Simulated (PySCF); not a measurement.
## Working out the ionisation energy of Rn

Rn [Rn] (1S) → Rn⁺ [Xe] 4f14 5d10 6s2 6p5 (2P). Computed with PySCF 2.14 in aug-cc-pwCVTZ-PP with ECP60MDF, with a scalar-relativistic core potential. Frozen: 5s2 5p6 5d10. Energies in hartree (1 hartree = 27.21139 eV):

| part | Rn (lower) | Rn⁺ (upper) |
| --- | --- | --- |
| UHF | -287.542782 | -287.148086 |
| CCSD correlation | -0.151928 | -0.125565 |
| (T) | -0.005232 | -0.003519 |

Question: What does Hartree-Fock give?

Answer: (-287.148086) − (-287.542782) = 0.394696 hartree = 10.740 eV.

Question: What do CCSD and CCSD(T) give?

Answer: The CCSD correlation energies differ by 0.026363 hartree = 0.717 eV and the triples by 0.001713 hartree = 0.047 eV, so CCSD gives 11.457 eV and CCSD(T) 11.504 eV.

Reference: 10.748 eV (measured; NIST Atomic Spectra Database, ionization energies), between the lowest levels; spin-orbit coupling is absent from the calculation.

What remains against the reference includes basis incompleteness, the frozen core and higher excitations.
